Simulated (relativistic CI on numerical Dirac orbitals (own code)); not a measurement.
Og⁴³⁺: sensitivity of the levels to the model

Base calculation: Dirac-Coulomb-Breit CI, separate exchange-only KLI orbitals for each configuration, a model potential for QED, unscaled Slater integrals.

Configuration list (outside the closed core [Kr] 4d10): 4f14.5s2.5p6.5d7, 4f14.5s2.5p6.5d6.5f, 4f14.5s2.5p5.5d8, 4f14.5s2.5p6.5d6.5g, 4f14.5s2.5p4.5d9, 4f14.5s2.5p6.5d6.6s, 4f14.5s.5p6.5d8, 4f14.5s2.5p6.5d5.5f.6s, 4f14.5s2.5p6.5d5.6s2, 4f14.5s2.5p6.5d6.6p, 4f14.5s2.5p6.5d5.5g.6s, 4f14.5p6.5d9, 4f14.5s.5p5.5d9, 4f13.5s2.5p6.5d8, 4f14.5p6.5d8.6s. Levels of other configurations are missing.

Variants: (1) only the first configuration; (2) non-relativistic limit. Shifts of the energy above 4f14.5s2.5p6.5d7 4F_9/2, in cm⁻¹, for the lowest level and the first level of each name with at least 55 % of one term (blank where a level changes its place among those of its configuration and J or its character, or is not in the variant):

```tsv
Level	Base	Δ(1)	Δ(2)
4f14.5s2.5p6.5d7 4F_9/2	0	0	0
4f14.5s2.5p6.5d7 4F_7/2	416056	-441	-416056
4f14.5s2.5p6.5d7 4P_5/2	449384	+2383	-413968
4f14.5s2.5p6.5d7 2H_11/2	464361	-144	-404866
4f14.5s2.5p6.5d7 2F_7/2	481469	+3408	
4f14.5s2.5p6.5d7 2F_5/2	488091	+4958	
4f14.5s2.5p6.5d7 2D_3/2	541456	+8736	
4f14.5s2.5p6.5d7 4F_5/2	853015	+412	
4f14.5s2.5p6.5d7 2H_9/2	883821	+222	-824326
4f14.5s2.5p5.5d8 4G°_11/2	1937512		-536080
```

At this charge energies of transitions that change n are usually good to better than 1 %, and those within a shell (Δn = 0) to a few per cent.

Ionisation energy from the two ground configurations alone: base 1684.18 eV.

LS names give the leading component of a level, which can be under half, so a name can repeat, a term be missing and a line seem to break the LS rules.

Cost: 3 timed runs behind this took 0.11 to 1.8 s of wall time each, on one thread (processor not recorded).
